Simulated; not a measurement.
Question: The mean radii <r> (bohr) of the occupied orbitals of an atom or ion are listed with their occupations. Calculated with a radial shooting solver on a logarithmic mesh with Libxc functionals: scalar-relativistic Kohn-Sham, BLYP, spin-unpolarised, spherical densities, finite nucleus; Fermi nuclear charge, rms radius of each element as measured or else 0.836 A^(1/3) + 0.57 fm.

| orbital | occ. | <r> |
|---|---|---|
| 1s | 2 | 0.01344 |
| 2s | 2 | 0.05640 |
| 2p | 6 | 0.05269 |
| 3s | 2 | 0.1455 |
| 3p | 6 | 0.1500 |
| 3d | 10 | 0.1365 |
| 4s | 2 | 0.3148 |
| 4p | 6 | 0.3394 |
| 4d | 10 | 0.3520 |
| 4f | 14 | 0.3473 |
| 5s | 2 | 0.6528 |
| 5p | 6 | 0.7353 |
| 5d | 10 | 0.8603 |
| 6s | 2 | 1.408 |
| 6p | 4 | 1.687 |
| 5f | 4 | 1.275 |
| 6f | 2 | 4.171 |

Name the element and its charge.

Answer: Z = 93, neptunium, charge +3: Np3+ in [Hg] 5f4 6p4 6f2. The 1s radius gives Z: for a bare nucleus <r> = (2 gamma + 1)/(2Z) with gamma = sqrt(1 - (Z/c)^2), 0.01327 bohr for Z = 93, and screening makes it slightly larger (0.01344 here). The occupations add up to 90, and the charge is Z minus that.

The run behind this took 0.19 s (wall time) on one thread (processor not recorded).
